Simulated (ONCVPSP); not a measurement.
# Logarithmic derivatives: Pu (Z = 94), ONCV

ONCVPSP 4.0.1 input, shortened (lines: element, Z, core and valence counts, functional; n l f; lmax; l rc ep ncon nbas qcut; lloc lpopt rc5 dvloc0; l nproj debl; icmod fcfact rcfact), LDA (Perdew-Zunger), fully relativistic:

```
  Pu 94.00   13    4        3      upf
    1    0    2.00
    2    0    2.00
    2    1    6.00
    3    0    2.00
    3    1    6.00
    3    2   10.00
    4    0    2.00
    4    1    6.00
    4    2   10.00
    4    3   14.00
    5    0    2.00
    5    1    6.00
    5    2   10.00
    5    3    6.00
    6    0    2.00
    6    1    6.00
    7    0    1.00
    3
    0    2.65    0.00    3    6    5.40
    1    1.95    0.00    4    7    4.10
    2    2.00    0.26    4    8    4.60
    3    1.80    0.00    3    8    8.90
    3    5    1.80    0.00
    0    3    3.50
    1    1    2.90
    2    2    2.60
    3    0    1.30
    3    3.50    1.35
```

Open shells are filled in proportion to 2j + 1.

In the d channel the program set the typed energies aside and used 0.050, 2.650 Ha (j = l + 1/2; the other j can differ).

The phase is arctan(r·R′/R) of the radial function R(r), unwrapped; energies in Ha, scanned from -4 to 5 Ha. A pole is an energy at which the radial function vanishes at the test radius. The pseudo phase is shifted by a multiple of π to meet the all-electron one at the reference energy, and phase errors are pseudo minus all-electron; the curves can meet again beyond the range given. Levels narrower than the energy grid can be missing from the lists of poles.

**Question.** For each channel, where are the poles, and over which energies does the pseudopotential scatter like the atom?

**Answer.**

```json
{"channel": "s", "radius (bohr)": "2.70", "reference energy (Ha)": "-0.34", "poles, all-electron": "-1.97, 1.71", "poles, pseudo": "-1.97, 1.71", "unbroken range about the reference energy with phases within 0.05 rad": "the whole range", "phase error 1 Ha above the reference energy (rad)": "+0.000"}
{"channel": "p3/2", "radius (bohr)": "1.98", "reference energy (Ha)": "-0.97", "poles, all-electron": "0.54", "poles, pseudo": "-1.37, 0.63", "unbroken range about the reference energy with phases within 0.05 rad": "-1.3 to 2.2", "phase error 1 Ha above the reference energy (rad)": "+0.007"}
{"channel": "p1/2", "radius (bohr)": "1.98", "reference energy (Ha)": "-1.34", "poles, all-electron": "-0.38", "poles, pseudo": "-0.66, -0.13", "unbroken range about the reference energy with phases within 0.05 rad": "below -0.7", "phase error 1 Ha above the reference energy (rad)": "-3.086"}
{"channel": "d5/2", "radius (bohr)": "2.02", "reference energy (Ha)": "0.05", "poles, all-electron": "-3.94, 2.35", "poles, pseudo": "2.35, 4.50", "unbroken range about the reference energy with phases within 0.05 rad": "-3.7 to 4.0", "phase error 1 Ha above the reference energy (rad)": "-0.001"}
{"channel": "d3/2", "radius (bohr)": "2.02", "reference energy (Ha)": "0.05", "poles, all-electron": "2.13", "poles, pseudo": "2.13, 4.84", "unbroken range about the reference energy with phases within 0.05 rad": "below 4.0", "phase error 1 Ha above the reference energy (rad)": "-0.001"}
{"channel": "f7/2", "radius (bohr)": "1.83", "reference energy (Ha)": "-0.29", "poles, all-electron": "0.29", "poles, pseudo": "0.32", "unbroken range about the reference energy with phases within 0.05 rad": "-0.9 to 0.9", "phase error 1 Ha above the reference energy (rad)": "+0.036"}
{"channel": "f5/2", "radius (bohr)": "1.83", "reference energy (Ha)": "-0.32", "poles, all-electron": "0.21", "poles, pseudo": "0.32", "unbroken range about the reference energy with phases within 0.05 rad": "-0.4 to 0.5", "phase error 1 Ha above the reference energy (rad)": "+0.060"}
```

Note: ghosts flagged at negative energy: p3/2 at -37.2 eV, p1/2 at -15.1 eV; GHOST(+) flagged for s at 1.50 eV, d5/2 at 123.9 eV, d3/2 at 131.4 eV. A true bound ghost makes a file unfit for plane-wave use. The potential misses its own reference levels by up to 0.6 eV.

Phases in the p1/2 channel:

```tsv
E (Ha)	all-electron	pseudo
-3.98	1.262	1.265
-3.74	1.236	1.239
-3.50	1.204	1.207
-3.26	1.161	1.165
-3.02	1.102	1.106
-2.78	1.015	1.019
-2.54	0.874	0.878
-2.30	0.621	0.624
-2.06	0.142	0.142
-1.82	-0.515	-0.518
-1.58	-0.980	-0.981
-1.34	-1.227	-1.227
-1.10	-1.367	-1.368
-0.86	-1.456	-1.466
-0.62	-1.520	-1.625
-0.38	-1.570	-4.649
-0.14	-1.612	-4.710
0.10	-1.649	-4.748
0.34	-1.685	-4.780
0.58	-1.720	-4.809
0.82	-1.759	-4.838
1.06	-1.804	-4.867
1.30	-1.857	-4.897
1.54	-1.926	-4.932
1.78	-2.021	-4.972
2.02	-2.164	-5.021
2.26	-2.396	-5.084
2.50	-2.784	-5.169
2.74	-3.318	-5.292
2.98	-3.779	-5.483
3.22	-4.065	-5.791
3.46	-4.235	-6.244
3.70	-4.343	-6.722
3.94	-4.417	-7.066
4.18	-4.471	-7.280
4.42	-4.512	-7.415
4.66	-4.544	-7.506
4.90	-4.571	-7.572
```

The phases are scanned on a grid, which can step over a narrow ghost, so a range of agreement may be shorter than given.

Timing: the ONCVPSP run behind this took 7.2 s of wall time on one thread (processor not recorded).
